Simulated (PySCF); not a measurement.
**Bond length, frequency and bond energy of CdAt by level of theory**

State: ²Σ⁺ (doublet), unpaired electrons σ ↑. Set-up: basis Cd def2-SVP with ECP28, At def2-SVP with ECP60; scalar-relativistic core potentials; PySCF 2.14. De refers to Cd + At in their high-spin ground configurations, without counterpoise correction. The functionals are run spin-unrestricted. A positive dipole means Cd(−)At(+).

| Level | Re (Å) | ωe (cm⁻¹) | De (eV) | μ (D) |
| --- | --- | --- | --- | --- |
| UHF | 2.815 | 152 | 0.84 | -3.64 |
| UHF-MP2 | 2.763 | 161 | 0.98 | n/a |
| UHF-SCS-MP2 | 2.780 | 157 | 0.82 | n/a |
| PBE | 2.834 | 134 | 1.08 | -2.42 |
| revPBE | 2.860 | 128 | 0.93 | -2.57 |
| r²SCAN | 2.793 | 147 | 1.19 | -2.64 |
| PBE0 | 2.799 | 145 | 1.11 | -2.78 |
| M06-2X | 2.814 | 144 | 0.79 | -3.07 |
| B2PLYP | 2.814 | 143 | 0.91 | -3.03 |

Question: What does a quarter of exact exchange do here, going from PBE to PBE0?

Answer: PBE0 less PBE: -3.5 pm in Re, +8.2 % in ωe, +0.03 eV in De. Exact exchange removes part of the self-interaction that spreads semilocal densities, and in most molecules shortens and stiffens the bond and lowers De; here De goes the other way.

Question: What does the step from GGA to meta-GGA do here, going from PBE to r²SCAN?

Answer: r²SCAN less PBE: -4.1 pm in Re, +9.7 % in ωe, +0.11 eV in De. 

Correlated steps freeze 4 core orbitals. Correlated levels converge slowly with the basis: in double zeta they bind strong bonds too weakly, by up to about 1 eV, and carry superposition errors of some tenths. These are scalar-relativistic numbers at best; spin–orbit coupling would shift them, the dissociation energy most. B2PLYP dipoles, levels and charges come from its SCF part alone. The state is the lowest determinant that a PBE0 search found; another state may lie lower at other levels.

The whole job (state search and all levels along the bond) took about 1.8 min on 1 thread of Intel Xeon Platinum 8488C (shared host), peak memory 0.68 GiB.
